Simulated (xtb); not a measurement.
xtb input (GFN-FF):

```bash
xtb mol.xyz --gfnff --opt tight --chrg 0 --uhf 1
```
mol.xyz:
```
2

Ge    -0.00000000    -0.00000000    -0.76210370
Cl     0.00000000     0.00000000     1.43454814
```

Output:

```
-----------------------------------------------------------
     |                   =====================                   |
     |                           x T B                           |
     |                   =====================                   |
     |                         S. Grimme                         |
     |          Mulliken Center for Theoretical Chemistry        |
     |                    University of Bonn                     |
      -----------------------------------------------------------

   xtb is free software: you can redistribute it and/or modify it under
   the terms of the GNU Lesser General Public License as published by
   the Free Software Foundation, either version 3 of the License, or
   (at your option) any later version.

   xtb is distributed in the hope that it will be useful,
   but WITHOUT ANY WARRANTY; without even the implied warranty of
   MERCHANTABILITY or FITNESS FOR A PARTICULAR PURPOSE.  See the
   GNU Lesser General Public License for more details.

   Cite this work as:
   * C. Bannwarth, E. Caldeweyher, S. Ehlert, A. Hansen, P. Pracht,
     J. Seibert, S. Spicher, S. Grimme, WIREs Comput. Mol. Sci., 2020, 11,
     e01493. DOI: 10.1002/wcms.1493

   for GFN2-xTB:
   * C. Bannwarth, S. Ehlert and S. Grimme., J. Chem. Theory Comput., 2019,
     15, 1652-1671. DOI: 10.1021/acs.jctc.8b01176
   for GFN1-xTB:
   * S. Grimme, C. Bannwarth, P. Shushkov, J. Chem. Theory Comput., 2017,
     13, 1989-2009. DOI: 10.1021/acs.jctc.7b00118
   for GFN0-xTB:
   * P. Pracht, E. Caldeweyher, S. Ehlert, S. Grimme, ChemRxiv, 2019, preprint.
     DOI: 10.26434/chemrxiv.8326202.v1
   for GFN-FF:
   * S. Spicher and S. Grimme, Angew. Chem. Int. Ed., 2020, 59, 15665-15673.
     DOI: 10.1002/anie.202004239

   for ALPB and GBSA implicit solvation:
   * S. Ehlert, M. Stahn, S. Spicher, S. Grimme, J. Chem. Theory Comput.,
     2021, 17, 4250-4261. DOI: 10.1021/acs.jctc.1c00471

   for ddCOSMO and CPCM-X implicit solvation:
   * M. Stahn, S. Ehlert, S. Grimme, J. Phys. Chem. A,
     2023, XX, XXXX-XXXX. DOI: 10.1021/acs.jpca.3c04382

   for DFT-D4:
   * E. Caldeweyher, C. Bannwarth and S. Grimme, J. Chem. Phys., 2017,
     147, 034112. DOI: 10.1063/1.4993215
   * E. Caldeweyher, S. Ehlert, A. Hansen, H. Neugebauer, S. Spicher,
     C. Bannwarth and S. Grimme, J. Chem. Phys., 2019, 150, 154122.
     DOI: 10.1063/1.5090222
   * E. Caldeweyher, J.-M. Mewes, S. Ehlert and S. Grimme, Phys. Chem. Chem. Phys.
     2020, 22, 8499-8512. DOI: 10.1039/D0CP00502A

   for sTDA-xTB:
   * S. Grimme and C. Bannwarth, J. Chem. Phys., 2016, 145, 054103.
     DOI: 10.1063/1.4959605

   in the mass-spec context:
   * V. Asgeirsson, C. Bauer and S. Grimme, Chem. Sci., 2017, 8, 4879.
[...]

........................................................................
.............................. CYCLE    4 ..............................
........................................................................
     iter. time                 ...        0 min,  0.000 sec
 * total energy  :    -0.0709659 Eh     change       -0.8546815E-06 Eh
   gradient norm :     0.0003454 Eh/α   predicted    -0.1047809E-05 (  22.60%)
   displ. norm   :     0.0013131 α      lambda       -0.3048135E-06
   maximum displ.:     0.0013131 α      in ANC's #1, #1, #1, ...

   *** GEOMETRY OPTIMIZATION CONVERGED AFTER 4 ITERATIONS ***

------------------------------------------------------------------------
 total energy gain   :        -0.0010167 Eh       -0.6380 kcal/mol
 total RMSD          :         0.0655124 a0        0.0347 Å
 total power (kW/mol):        -0.6673108 (step)-4198.1514 (real)
------------------------------------------------------------------------

 ANCopt (total)                0 d,  0 h,  0 min,  0.001 sec
 optimizer setup                ...        0 min,  0.000 sec ( 10.258%)
 model hessian                  ...        0 min,  0.000 sec (  2.947%)
 ANC generation                 ...        0 min,  0.000 sec ( 12.916%)
 coordinate transformation      ...        0 min,  0.000 sec (  2.267%)
 single point calculation       ...        0 min,  0.000 sec ( 11.393%)
 optimization log               ...        0 min,  0.000 sec ( 29.550%)
 hessian update                 ...        0 min,  0.000 sec (  0.993%)
 rational function              ...        0 min,  0.000 sec ( 12.756%)

================
 final structure:
================
2
 xtb: 6.7.1 (edcfbbe)
Ge           0.00000000000000       -0.00000000000000       -0.72743602654178
Cl           0.00000000000000        0.00000000000000        1.39988046654178
Note: The following floating-point exceptions are signalling: IEEE_UNDERFLOW_FLAG IEEE_DENORMAL
normal termination of xtb

 Bond Distances (Angstroems)
 ---------------------------
Ge1-Cl2=2.1273       Cl2-Ge1=2.1273
 Ge Cl Rav=2.1273 sigma=0.0000  Rmin=2.1273  Rmax=2.1273     1

 selected bond angles (degree)
 --------------------

 selected dihedral angles (degree)
 ---------------------------------

           -------------------------------------------------
          |                Final Singlepoint                |
           -------------------------------------------------
         :::::::::::::::::::::::::::::::::::::::::::::::::::::
         ::                     SUMMARY                     ::
         :::::::::::::::::::::::::::::::::::::::::::::::::::::
         :: total energy              -0.070965860840 Eh    ::
         :: gradient norm              0.000345390715 Eh/a0 ::
         ::.................................................::
         :: bond energy               -0.061059893478 Eh    ::
         :: angle energy               0.000000000000 Eh    ::
         :: torsion energy             0.000000000000 Eh    ::
         :: repulsion energy           0.006578343542 Eh    ::
         :: electrostat energy        -0.015896254949 Eh    ::
         :: dispersion energy         -0.000588055954 Eh    ::
         :: HB energy                  0.000000000000 Eh    ::
         :: XB energy                  0.000000000000 Eh    ::
         :: bonded atm energy          0.000000000000 Eh    ::
         :: external energy            0.000000000000 Eh    ::
         :: add. restraining           0.000000000000 Eh    ::
         :: total charge              -0.000000000000 e     ::
         :::::::::::::::::::::::::::::::::::::::::::::::::::::

           -------------------------------------------------
          |                Property Printout                |
           -------------------------------------------------

molecular dipole:
                 x           y           z       tot (Debye)
 q only:        0.000      -0.000      -0.900       2.287
           -------------------------------------------------
          |                Geometry Summary                 |
           -------------------------------------------------

      molecular mass/u    :      108.0804877
   center of mass at/Å    :        0.0000000       0.0000000      -0.0296263
  moments of inertia/u·Å² :        0.2152647E-48   0.1078129E+03   0.1078129E+03
rotational constants/cm⁻¹ :        0.7831117E+50   0.1563601E+00   0.1563601E+00

 * 1 selected distances

     #   Z          #   Z                                           value/Å
     0   0          0   0                                         0.0000000 (max)

 * 0 distinct bonds (by element types)

   Z      Z             #   av. dist./Å        max./Å        min./Å

optimized geometry written to: xtbopt.xyz

           -------------------------------------------------
          | TOTAL ENERGY               -0.070965860840 Eh   |
          | GRADIENT NORM               0.000345390715 Eh/α |
           -------------------------------------------------
########################################################################
[WARNING] Runtime exception occurred
-1- gfnff_setup: Could not read topology file.
########################################################################

------------------------------------------------------------------------
------------------------------------------------------------------------
 total:
 SCF:
 ANC optimizer:
```
